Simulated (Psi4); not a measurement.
Here is a job for Psi4.
```
memory 2 GB

molecule mol {
0 3
C    -0.239471   -1.065952   -1.659899
Ge    0.000000    0.000000   -0.000000
C    -0.067197    1.936485   -0.440882
C    -1.452323   -0.437865    1.283704
C     1.758991   -0.432668    0.817077
H    -1.195748   -0.846218   -2.125425
H    -0.206362   -2.129771   -1.443892
H     0.544068   -0.843403   -2.378233
H     0.061617    2.540654    0.452343
H    -1.021103    2.197555   -0.889625
H     0.718713    2.200370   -1.142433
H    -2.425299   -0.209483    0.858704
H    -1.435912   -1.493036    1.540238
H    -1.342578    0.133616    2.200673
H     1.819614   -1.487768    1.067186
H     2.570043   -0.201400    0.132844
H     1.912947    0.138884    1.727621
}

set {
  basis 3-21g
  reference uks
}

energy('tpss')
print_variables()
```

Q: Give the dipole moment at the level Psi4 1.11 with TPSS/3-21G.

A: 0.30 D

Q: What <S^2> does TPSS/3-21G give?

A: 2.002

Q: Estimate the nuclear repulsion energy that TPSS/3-21G returns for this input.

A: 395.5014 Eh

Q: What total energy does TPSS/3-21G give?

A: -2225.480614 Ha

Q: Predict the number of basis functions from TPSS/3-21G.

A: 83

These values belong to the state on which the SCF converged, which isn't shown to be the lowest.
